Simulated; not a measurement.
A set of 12 reactions (group exchange), with CCSD(T)/CBS values in kJ/mol:

```tsv
reaction	ΔE
`C[N]([GeH3])[SiH2]F` + `C=C(O)NC` → `C[N]([GeH3])[SiH](O)F` + `C=CNC`	-156.7
`BC(=N)CS` + `BC(=C)O` → `BC(B)=C` + `N=C(O)CS`	-57.4
`F[SiH2]N[SiH2]Cl` + SiH₄ → `F[SiH2]N[SiH2][SiH3]` + HCl	112.6
`C[CH]([SiH3])[AlH][NH2]` + CH₄ → `C[CH](C)[AlH][NH2]` + SiH₄	63.4
`N=C=C([SiH3])[SeH]` + `CC` → `CC[SeH]` + `N=C=C[SiH3]`	1.7
`CB([SiH3])BS` + `CSC` → `CSBS` + `CB(C)[SiH3]`	-130.9
`[CH3][GaH][Cl]` + `CC` → `C[CH2][GaH][Cl]` + CH₄	3.9
`CCOBCl` + CH₄ → `CBOCC` + HCl	90.7
`C#[C][Al]([NH2])[F]` + `CCS` → `[NH2][Al]([F])[SH]` + `C#CCC`	-76.1
`NC([SiH3])N[SiH3]` + `O[SiH2]N[SiH3]` → `O[SiH2]N[SiH2][SiH3]` + `NCN[SiH3]`	-27.2
`BC(=N)F` + `SC1=CC1` → `BC1=C(S)C1` + `N=CF`	-54.1
`O[SiH2][CH2][GaH2]` + `FC[SiH3]` → `F[CH]([SiH3])[GaH2]` + `C[SiH2]O`	42.3
```

Gas-phase electronic energies from the program, PBE0-D4/def2-TZVP geometries. CCSD(T)/CBS is the MP2 limit (def2-TZVPP, def2-QZVPP) plus CCSD(T) − MP2 in def2-TZVPP, frozen cores. This one scheme is used for every species. DFT in def2-TZVPP. B3LYP here is the variant with VWN-RPA as its local correlation; programs differ in this. For Ga, Ge, Se outer-core shells are correlated without core-valence functions, which leaves a few kJ/mol of doubt a bond. Scalar relativity is left out up to krypton. Each species was taken in one conformer, which may not be the lowest. Close contacts that the SMILES don't draw, and that count in the energies: S···B 2.14 Å in `BC(=N)CS`; Ga···O 2.24 Å in `O[SiH2][CH2][GaH2]`.

**Question.** Give the mean, mean absolute and largest difference (level minus CCSD(T)/CBS, kJ/mol) for: PBE-D4, PBE0-D4, ωB97X-V, ωB97M-V, B2PLYP, PBE, B3LYP, HF/def2-TZVPP, SCS-MP2/def2-TZVPP, CCSD/def2-TZVPP, CCSD(T)/def2-TZVPP, HF/def2-QZVPP, SCS-MP2/def2-QZVPP, MP2/CBS(def2). (An estimate is asked.)

**Answer.** Computed: 
```csv
level,mean,mean absolute,largest
PBE-D4,0.7,8.8,30.9
PBE0-D4,-0.4,6.1,13.8
ωB97X-V,0.2,2.6,10.9
ωB97M-V,1.2,2.2,6.5
B2PLYP,-0.5,3.1,-7.3
PBE,0.2,8.8,29.0
B3LYP,-1.4,4.0,-10.3
HF/def2-TZVPP,-4.1,9.8,-56.7
SCS-MP2/def2-TZVPP,0.9,4.0,8.8
CCSD/def2-TZVPP,-0.9,2.0,-10.0
CCSD(T)/def2-TZVPP,0.1,1.7,4.3
HF/def2-QZVPP,-4.0,9.9,-56.2
SCS-MP2/def2-QZVPP,0.8,3.5,10.1
MP2/CBS(def2),0.9,4.3,10.3
```

The largest T1 diagnostic in the set is 0.015, for `N=C=C[SiH3]` (customary mark 0.02).

CCSD(T)/CBS is a level of theory with its own doubt, and the functionals carry their triple-zeta basis error, so these figures describe this set and don't rank the functionals.

Wall-clock times of runs on species here (2 to 15 atoms): PBE-D4/def2-TZVPP single point (43 runs), 0.25 to 14 s each on 2 to 4 threads, plus one NVIDIA H100 GPU for 5 of the runs; B97M-V/def2-TZVPP single point (33 runs), 0.7 to 30 s each on 2 to 4 threads, plus one NVIDIA H100 GPU for 2 of the runs; MP2/def2-QZVPP single point (37 runs), 4.2 to 74 s each on 2 to 4 threads, plus one NVIDIA H100 GPU for 6 of the runs; PBE0-D4/def2-TZVP vibrational analysis (33 runs), 1.5 s to 6.5 min each on 2 to 4 threads, plus one NVIDIA H100 GPU for 3 of the runs. They ran on various AMD EPYC, Arm Neoverse and Intel Xeon processors (where recorded). Some hosts and some GPUs were shared, and the program was a development build.
